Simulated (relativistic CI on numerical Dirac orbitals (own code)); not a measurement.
## Energy levels of Mc XLI

These numbers are calculated, not measured: Dirac-Coulomb-Breit CI, KLI orbitals optimised for each configuration, a model potential for QED, unscaled Slater integrals (own radial code, finite nucleus).

Configuration list (outside the closed core [Kr] 4d10): 4f14.5s2.5p6.5d7, 4f14.5s2.5p6.5d6.5f, 4f14.5s2.5p5.5d8, 4f14.5s2.5p6.5d6.5g, 4f14.5s2.5p6.5d6.6s, 4f14.5s2.5p5.5d7.5f, 4f14.5s.5p6.5d8, 4f14.5s2.5p6.5d5.5f.6s, 4f14.5s2.5p6.5d6.6p, 4f14.5s2.5p5.5d7.5g, 4f14.5s.5p6.5d7.5f, 4f14.5s2.5p6.5d5.6s.6p, 4f14.5s2.5p5.5d7.6s, 4f13.5s2.5p6.5d8, 4f14.5s2.5p6.5d5.6s2, 4f14.5s2.5p6.5d4.5f.6s2, 4f14.5s2.5p6.5d4.5g.6s2, 4f14.5s2.5p5.5d5.5f.6s2, 4f14.5p6.5d9, 4f14.5p5.5d10, 4f14.5p5.5d9.5f. Double excitations out of closed p, d and f shells are left out; levels of such configurations are missing from the list, as are those of other unlisted configurations, and high levels can miss mixing partners. These lack a partner that the ground configuration has and come out too high: 4f14.5s2.5p5.5d7.5g, 4f14.5s2.5p5.5d7.6s, 4f13.5s2.5p6.5d8.

The lowest level is 4f14.5s2.5p6.5d7 4F_9/2, with 53 % of that term; Hund's rules for 4f14.5s2.5p6.5d7 give 4F with J = 9/2, in agreement.

```
No.        Configuration  Term     J   E (eV)   %  Lifetime (s)        jj configuration (%)
  1     4f14.5s2.5p6.5d7    4F   9/2    0.000  53                              5d5/2^3 (99)
  2     4f14.5s2.5p6.5d7    2P   3/2    4.458  49                              5d5/2^3 (99)
  3     4f14.5s2.5p6.5d7    2D   5/2    7.728  51      3.71e-01                5d5/2^3 (99)
  4     4f14.5s2.5p6.5d7    4F   7/2   44.056  82      8.78e-07        5d3/2^3 5d5/2^4 (99)
  5     4f14.5s2.5p6.5d7    4F   9/2   46.420  40      1.57e-06        5d3/2^3 5d5/2^4 (99)
  6     4f14.5s2.5p6.5d7    4P   3/2   47.586  38      9.57e-07        5d3/2^3 5d5/2^4 (99)
  7     4f14.5s2.5p6.5d7    4P   5/2   48.145  57      1.63e-06        5d3/2^3 5d5/2^4 (99)
  8     4f14.5s2.5p6.5d7    2P   1/2   48.780  50      1.31e-06        5d3/2^3 5d5/2^4 (99)
  9     4f14.5s2.5p6.5d7    2H  11/2   49.427  99      1.76e-05        5d3/2^3 5d5/2^4 (99)
 10     4f14.5s2.5p6.5d7    2F   7/2   51.951  61      7.22e-06        5d3/2^3 5d5/2^4 (99)
 11     4f14.5s2.5p6.5d7    2F   5/2   52.946  55      3.75e-06        5d3/2^3 5d5/2^4 (99)
 12     4f14.5s2.5p6.5d7    2D   3/2   60.223  88      2.57e-06        5d3/2^3 5d5/2^4 (99)
 13     4f14.5s2.5p6.5d7    4F   5/2   90.802  68      4.89e-07        5d3/2^2 5d5/2^5 (99)
 14     4f14.5s2.5p6.5d7    4P   3/2   92.123  37      5.80e-07        5d3/2^2 5d5/2^5 (99)
 15     4f14.5s2.5p6.5d7    2H   9/2   94.098  55      9.18e-07        5d3/2^2 5d5/2^5 (99)
 16     4f14.5s2.5p6.5d7    4P   1/2   94.257  50      7.63e-07        5d3/2^2 5d5/2^5 (99)
 17     4f14.5s2.5p6.5d7    2G   7/2   94.866  47      9.10e-07        5d3/2^2 5d5/2^5 (99)
 18     4f14.5s2.5p6.5d7    2D   5/2  103.606  65      7.49e-07        5d3/2^2 5d5/2^5 (99)
 19     4f14.5s2.5p6.5d7    2D   3/2  140.357  50      3.68e-07          5d3/2 5d5/2^6 (99)
 20           5d6(3F).5f   4G°   9/2  217.154  21      3.52e-10          5d5/2^2 5f5/2 (94)
 21           5d6(3F).5f   4F°   7/2  218.842  18      3.92e-10          5d5/2^2 5f5/2 (90)
 22           5d6(3F).5f   4H°  11/2  219.754  21      3.11e-09          5d5/2^2 5f5/2 (93)
 23           5d6(3F).5f   4D°   5/2  220.619  18      5.66e-10          5d5/2^2 5f5/2 (91)
 24           5d6(3P).5f   4D°   1/2  221.018  49      6.97e-10          5d5/2^2 5f5/2 (89)
 25           5d6(3P).5f   4D°   3/2  221.374  27      1.10e-09          5d5/2^2 5f5/2 (95)
 26           5d6(3F).5f   4P°   3/2  222.596  18      4.10e-10          5d5/2^2 5f5/2 (89)
 27           5d6(1D).5f   2F°   5/2  222.662  22      4.89e-10          5d5/2^2 5f5/2 (96)
 28           5d6(3F).5f   2I°  13/2  223.116  21      2.16e-07          5d5/2^2 5f5/2 (93)
 29          5p5.5d8(3F)   4G°  11/2  223.808  80      6.75e-11        5p3/2^3 5d5/2^4 (91)
 30           5d6(3P).5f   2G°   9/2  224.851  21      1.30e-09          5d5/2^2 5f5/2 (88)
 31          5p5.5d8(3F)   4F°   9/2  225.219  35      3.25e-11        5p3/2^3 5d5/2^4 (61)
 32          5p5.5d8(1D)   2D°   5/2  225.468  44      4.17e-11        5p3/2^3 5d5/2^4 (79)
 33           5d6(1D).5f   2G°   7/2  225.915  20      1.20e-09          5d5/2^2 5f5/2 (89)
 34          5p5.5d8(1D)   2P°   1/2  226.594  30      2.91e-11        5p3/2^3 5d5/2^4 (54)
 35          5p5.5d8(1D)   2F°   7/2  227.268  41      6.36e-11        5p3/2^3 5d5/2^4 (79)
 36           5d6(3F).5f   2F°   7/2  232.023  20      3.92e-11          5d5/2^2 5f7/2 (64)
 37           5d6(3F).5f   4H°  13/2  232.281  38      4.88e-06          5d5/2^2 5f7/2 (93)
 38           5d6(1S).5f   2F°   5/2  232.311  32      1.02e-10          5d5/2^2 5f5/2 (90)
 39           5d6(3P).5f   2D°   3/2  232.883  24      3.60e-11          5d5/2^2 5f7/2 (64)
 40           5d6(3F).5f   4I°  15/2  233.678  43      1.17e-04          5d5/2^2 5f7/2 (99)
 41           5d6(3P).5f   4G°  11/2  237.134  37      1.10e-09          5d5/2^2 5f7/2 (93)
 42           5d6(3P).5f   4F°   9/2  237.651  32      1.00e-09          5d5/2^2 5f7/2 (97)
 43          5p5.5d8(3F)   2D°   5/2  238.453  35      2.94e-11        5p3/2^3 5d5/2^4 (64)
 44          5p5.5d8(3P)   4D°   7/2  239.135  23      2.10e-12        5p3/2^3 5d5/2^4 (46)
 45          5p5.5d8(1S)   2P°   3/2  240.269  50      4.88e-11        5p3/2^3 5d5/2^4 (84)
 46  4f14.5s2.5p6.5d6.5f   2G°   9/2  241.443  17      1.77e-12          5d5/2^2 5f7/2 (56)
 47           5d6(3F).5f   4G°  11/2  243.426  19      1.54e-12          5d5/2^2 5f7/2 (68)
 48           5d6(3P).5f   4D°   3/2  244.762  26      1.77e-12          5d5/2^2 5f7/2 (40)
 49           5d6(3F).5f   4P°   1/2  245.303  25      1.98e-12          5d5/2^2 5f7/2 (51)
 50           5d6(1D).5f   2F°   5/2  246.306  22      1.76e-12          5d5/2^2 5f7/2 (56)
 51           5d6(1S).5f   2F°   7/2  247.050  29      1.57e-09          5d5/2^2 5f7/2 (95)
 52           5d6(1G).5f   2D°   3/2  248.090  19      1.80e-12          5d5/2^2 5f7/2 (59)
 53           5d6(1G).5f   2F°   5/2  249.378  20      1.66e-12          5d5/2^2 5f7/2 (62)
 54           5d6(3P).5f   4F°   7/2  250.143  21      1.59e-12          5d5/2^2 5f7/2 (66)
 55           5d6(5D).5f   6G°   7/2  259.404  29      1.72e-10  5d3/2^3 5d5/2^3 5f5/2 (95)
 56           5d6(5D).5f   6F°   5/2  260.506  22      5.74e-11  5d3/2^3 5d5/2^3 5f5/2 (90)
 57           5d6(3H).5f   4I°   9/2  260.548  22      2.44e-10  5d3/2^3 5d5/2^3 5f5/2 (96)
 58           5d6(5D).5f   6D°   3/2  261.301  22      6.82e-11  5d3/2^3 5d5/2^3 5f5/2 (93)
 59           5d6(5D).5f   6D°   1/2  261.420  43      1.30e-10  5d3/2^3 5d5/2^3 5f5/2 (96)
 60           5d6(3G).5f   4I°  11/2  262.385  31      2.58e-10  5d3/2^3 5d5/2^3 5f5/2 (95)
 61           5d6(3P).5f   4F°   3/2  262.783  33      1.52e-10  5d3/2^3 5d5/2^3 5f5/2 (92)
 62  4f14.5s2.5p6.5d6.5f   4H°   7/2  262.883  21      3.17e-10  5d3/2^3 5d5/2^3 5f5/2 (94)
 63           5d6(5D).5f   4F°   9/2  263.275  21      5.70e-10  5d3/2^3 5d5/2^3 5f5/2 (95)
 64           5d6(3H).5f   4K°  13/2  264.014  22      1.87e-09  5d3/2^3 5d5/2^3 5f5/2 (95)
 65  4f14.5s2.5p6.5d6.5f   4D°   5/2  264.029  23      2.01e-10  5d3/2^3 5d5/2^3 5f5/2 (96)
 66           5d6(3H).5f   4G°  11/2  264.320  24      1.20e-10  5d3/2^3 5d5/2^3 5f5/2 (96)
 67           5d6(3D).5f   4H°   7/2  264.983  17      2.57e-10  5d3/2^3 5d5/2^3 5f5/2 (92)
 68           5d6(3H).5f   4K°  15/2  265.584  31      1.02e-05  5d3/2^3 5d5/2^3 5f5/2 (98)
 69           5d6(3P).5f   4D°   1/2  265.702  37      4.54e-11  5d3/2^3 5d5/2^3 5f5/2 (87)
 70           5d6(3H).5f   2L°  17/2  266.042  34      6.11e-04  5d3/2^3 5d5/2^3 5f5/2 (99)
```

Energies count from the lowest computed level; ° marks odd parity; lifetimes are radiative, by E1, M1, E2, M2, E3 decay to levels of this space only; some are left blank where a channel outside the calculation adds to the decay or the decay crosses a small, uncertain gap. Percentages are summed over parent terms; the parents shown are those of the largest component, closed shells are left out there. Filled j subshells are mostly left out of the jj labels.

The mean weight of the leading LS term, summed over parents, in these 70 levels is 36 %, and that of the leading jj configuration (from the same eigenvectors) 87 %, so jj coupling describes them better and the LS labels are nominal.

At this charge energies of transitions that change n are usually good to better than 1 %, and those within a shell (Δn = 0) to a few per cent. Terms inside the open d or f shell come out 10 to 20 % too wide with unscaled integrals.

LS names give the leading component of a level, which can be under half, so a name can repeat, a term be missing and a line seem to break the LS rules.

The calculation behind this took 6.6 s of wall time on one thread of AMD EPYC 9R45 (Zen 5). The host was shared with other jobs.
